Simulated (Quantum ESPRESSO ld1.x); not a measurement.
Species: Md88+. Configuration: [Ne] 3s2 3p1.

Method: scalar-relativistic Kohn-Sham, LDA (Slater exchange, VWN5 correlation), spin-unpolarised, spherical densities, point nucleus; computed with ld1.x of Quantum ESPRESSO 7.5.

Energy parts (eV):
total: -658959.6
kinetic: 875179.8
electron-nucleus: -1570272.4
Hartree: 41975.3
exchange-correlation: -5842.2

Orbitals (lengths in bohr, moments of r in powers of bohr; r(90%) holds 90 % of the orbital's charge):
1s: occ. 2; eigenvalue (eV) -155824; <r^4> 1.157e-07; r(90%) 0.0221; <1/r> 148.1
2s: occ. 2; eigenvalue (eV) -37270.9; <r^4> 0.00001440; r(90%) 0.0767; <1/r> 35.26
2p: occ. 6; eigenvalue (eV) -31537.8; <r^4> 0.00001435; r(90%) 0.0766; <1/r> 27.58
3s: occ. 2; eigenvalue (eV) -15047.5; <r^4> 0.0004009; r(90%) 0.175; <1/r> 13.78
3p: occ. 1; eigenvalue (eV) -13405.9; <r^4> 0.0004745; r(90%) 0.183; <1/r> 11.64
3d: occ. 0; eigenvalue (eV) -12464.5; <r^4> 0.0003245; r(90%) 0.168; <1/r> 10.67
4s: occ. 0; eigenvalue (eV) -7983.37; <r^4> 0.004513; r(90%) 0.318; <1/r> 7.174

The highest occupied level is 3p at -13405.9 eV. For comparison, the ionisation energy in NIST's Atomic Spectra Database is 14800 eV (theoretical). In exact Kohn-Sham theory the highest level is minus the ionisation energy, but local and semilocal functionals leave it too shallow, through self-interaction and a potential that decays too fast; potentials with the right tail come closer. The density falls to 0.001 e/bohr^3 at r = 0.38 bohr.

Beside tabulated values, note that spin-unpolarised runs miss the spin-polarisation part of the exchange energy of open shells, and scalar-relativistic runs lack spin-orbit coupling.

Timing: the calculation behind this took 1.5 s of wall time on one thread (processor not recorded).
